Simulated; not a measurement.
The cation of `C=CN([SiH3])C(C)(C)C` at the neutral geometry.

```yaml
crystal:
  periodic: [false, false, false]
  atoms:
    - {symbol: C, position_ang: [-0.368012, -2.284369, -1.808560]}
    - {symbol: C, position_ang: [-0.318113, -1.578982, -0.678758]}
    - {symbol: N, position_ang: [0.268311, -0.333938, -0.485699]}
    - {symbol: Si, position_ang: [1.684524, 0.116311, -1.391308]}
    - {symbol: C, position_ang: [-0.266401, 0.481906, 0.631489]}
    - {symbol: C, position_ang: [0.215130, -0.078614, 1.968270]}
    - {symbol: C, position_ang: [-1.793192, 0.497665, 0.577693]}
    - {symbol: C, position_ang: [0.214844, 1.921499, 0.484293]}
    - {symbol: H, position_ang: [-0.803362, -3.274203, -1.801850]}
    - {symbol: H, position_ang: [0.024726, -1.916966, -2.748975]}
    - {symbol: H, position_ang: [-0.765228, -2.010047, 0.214184]}
    - {symbol: H, position_ang: [2.195242, -1.103362, -2.055726]}
    - {symbol: H, position_ang: [1.419554, 1.154073, -2.425658]}
    - {symbol: H, position_ang: [2.740922, 0.652865, -0.490960]}
    - {symbol: H, position_ang: [1.306029, -0.054420, 2.021310]}
    - {symbol: H, position_ang: [-0.182999, 0.508019, 2.799954]}
    - {symbol: H, position_ang: [-0.107917, -1.112693, 2.106476]}
    - {symbol: H, position_ang: [-2.135888, 0.863340, -0.392638]}
    - {symbol: H, position_ang: [-2.184312, 1.157738, 1.355174]}
    - {symbol: H, position_ang: [-2.223158, -0.492169, 0.735508]}
    - {symbol: H, position_ang: [-0.216715, 2.532725, 1.279067]}
    - {symbol: H, position_ang: [-0.099668, 2.343838, -0.473149]}
    - {symbol: H, position_ang: [1.300382, 2.003284, 0.565365]}
basis:
  gaussian: {orbitals: def2-TZVPP}
total_charge: 1
magnetization: {spin_polarized: true, initial_magnetization: 1}
hamiltonian: {xc: pbe0, dispersion: d4}
```

```sh
$ dft run in.yaml --threads 4 --pin off --events-out ev --progress --plain --max-ram 66560MiB --backend cuda --devices 0, --max-vram 37GiB
```

It prints (some lines left out):

```
Functional definition: PBE0
2411 factors; their error is unknown
mean field evaluation 1: about -15789.8796 eV, gradient 7.2e1 eV
mean field evaluation 2: about -15721.6856 eV, gradient 1.3e2 eV
mean field evaluation 4: about -15815.3829 eV, gradient 1.7e1 eV
mean field evaluation 8: about -15816.6996 eV, gradient 3.5e-1 eV
mean field evaluation 16: about -15816.7006 eV, gradient 2.1e-3 eV
mean field -15816.70055902 eV, -581.2530245995 hartree, gradient 3.9e-5 eV, S^2 0.774363; 0 other end points of the search recorded, 0 dependent functions left out
reference -15816.70060101 eV, -581.2530261424 hartree; 36, 35 occupied and 433, 434 virtual orbitals, 2411 factors
Total energy: -15817.21295611 eV, -581.2718548452 hartree
```

Run time 7.5 s (4 threads of an AMD EPYC 7R13 on a shared host and a share of an NVIDIA H100 80 GB); peak host memory 1.1 GiB.
